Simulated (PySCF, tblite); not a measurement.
Species: C5H5F3.
Numbering: `[F:1][C:2]([F:3])=[C:4]([F:5])[CH:6]1[CH2:7][CH2:8]1` (hydrogens: H9 on C6; H10, H11 on C7; H12, H13 on C8)

Computed with GFN2-xTB (tblite), gas phase: Langevin dynamics at 400 K from the optimised GFN2-xTB geometry, time step 0.5 fs, friction 0.01 fs⁻¹, 2000 steps. Over the second half of the run the saved frames average 435 K.

Frame at 250 fs, instantaneous temperature 349 K:
```
atom  x, y, z in Å
F1      1.864    0.331   -1.559
C2      1.798    0.072   -0.267
F3      3.100   -0.009    0.085
C4      0.679   -0.157    0.355
F5      0.790   -0.503    1.657
C6     -0.645   -0.025   -0.264
C7     -1.519   -1.218    0.059
C8     -1.963    0.227    0.485
H9     -0.514    0.122   -1.340
H10    -2.110   -1.857   -0.564
H11    -1.242   -1.828    0.888
H12    -2.844    0.553   -0.108
H13    -1.949    0.462    1.597
```

Frame at 425 fs, instantaneous temperature 343 K:
```
atom  x, y, z in Å
F1      1.740    0.070   -1.095
C2      1.534   -0.214    0.200
F3      2.624    0.338    1.011
C4      0.293   -0.551    0.675
F5     -0.056   -0.581    1.996
C6     -0.759   -0.993   -0.238
C7     -1.889   -1.860    0.241
C8     -2.111   -0.415   -0.139
H9     -0.431   -1.257   -1.194
H10    -2.154   -2.744   -0.253
H11    -1.888   -2.029    1.384
H12    -2.589   -0.081   -1.040
H13    -2.323    0.418    0.531
```

Frame at 625 fs, instantaneous temperature 304 K:
```
atom  x, y, z in Å
F1      1.786   -1.179   -0.832
C2      1.329   -0.574    0.249
F3      2.463   -0.171    0.891
C4      0.071   -0.497    0.731
F5     -0.280    0.116    1.857
C6     -1.003   -0.900   -0.184
C7     -2.355   -1.465    0.140
C8     -2.221   -0.051   -0.272
H9     -0.674   -1.196   -1.152
H10    -2.840   -2.262   -0.380
H11    -2.583   -1.603    1.196
H12    -2.619    0.421   -1.175
H13    -2.236    0.611    0.551
```

Frame at 800 fs, instantaneous temperature 366 K:
```
atom  x, y, z in Å
F1      1.663   -1.500   -0.931
C2      1.242   -0.805    0.164
F3      2.228   -0.427    1.024
C4      0.081   -0.183    0.155
F5     -0.157    0.405    1.344
C6     -1.248   -0.474   -0.600
C7     -2.315   -1.202    0.225
C8     -2.560    0.206   -0.251
H9     -0.936   -0.791   -1.585
H10    -2.794   -2.112   -0.049
H11    -2.013   -1.080    1.268
H12    -3.184    0.394   -1.052
H13    -2.606    1.053    0.442
```

Frame at 1000 fs, instantaneous temperature 482 K:
```
atom  x, y, z in Å
F1      1.544   -1.094   -0.965
C2      1.133   -0.837    0.278
F3      2.155   -0.890    1.161
C4     -0.138   -0.629    0.592
F5     -0.474   -0.589    1.883
C6     -1.254   -0.785   -0.401
C7     -2.500   -1.326    0.312
C8     -2.345    0.124   -0.196
H9     -0.911   -1.300   -1.296
H10    -3.095   -2.132   -0.054
H11    -2.503   -1.564    1.344
H12    -2.934    0.514   -1.084
H13    -2.220    0.804    0.603
```

Problem. What do single points at PBE0/pcSseg-1 (PySCF, gas phase) give on these frames?

Solution. 
```tsv
t (fs)	GFN2-xTB E above start (eV)	DFT E above lowest frame (eV)	HOMO (eV)	LUMO (eV)	dipole (D)
250	0.71	0.18	-7.14	0.58	2.50
425	0.87	0.46	-7.23	-0.47	2.85
625	0.51	0.00	-7.03	0.34	2.31
800	0.80	0.35	-7.16	-0.29	2.44
1000	0.68	0.14	-7.06	0.51	2.04
```

Both levels order the frames alike by energy; measured from each level's lowest frame they differ by 0.10 eV at most. The HOMO–LUMO gap runs from 6.76 to 7.72 eV. These are instantaneous structures, not minima.

Problem. And the isotropic GIAO shieldings (ppm) from the same runs?

Solution. 
```
atom  250 fs  425 fs  625 fs  800 fs  1000 fs   mean  range
  F1   297.2   287.3   290.5   291.4    302.2  293.7   14.9
  C2    21.0     2.5    16.4     9.1     17.0   13.2   18.5
  F3   261.0   212.7   248.6   263.3    270.1  251.1   57.4
  C4    53.3    34.0    50.8    35.9     49.0   44.6   19.3
  F5   387.2   340.6   380.1   358.8    371.6  367.7   46.6
  C6   173.2   177.1   180.0   166.1    170.8  173.4   13.9
  C7   181.2   180.6   179.9   179.4    187.8  181.8    8.4
  C8   173.9   177.4   183.1   178.8    176.3  177.9    9.2
  H9    29.1    31.1    30.8    29.5     29.0   29.9    2.1
 H10    30.8    31.0    30.6    30.4     31.1   30.8    0.7
 H11    31.6    29.0    30.9    30.8     31.5   30.8    2.6
 H12    29.6    30.7    30.2    31.8     28.9   30.2    2.9
 H13    29.0    30.3    31.8    29.9     31.3   30.5    2.8
```

The cost below is that of the whole dynamics run. The run took 11 s on Intel Xeon at 2.80 GHz, one thread, shared host, and the process peaked at 0.18 GiB of memory.
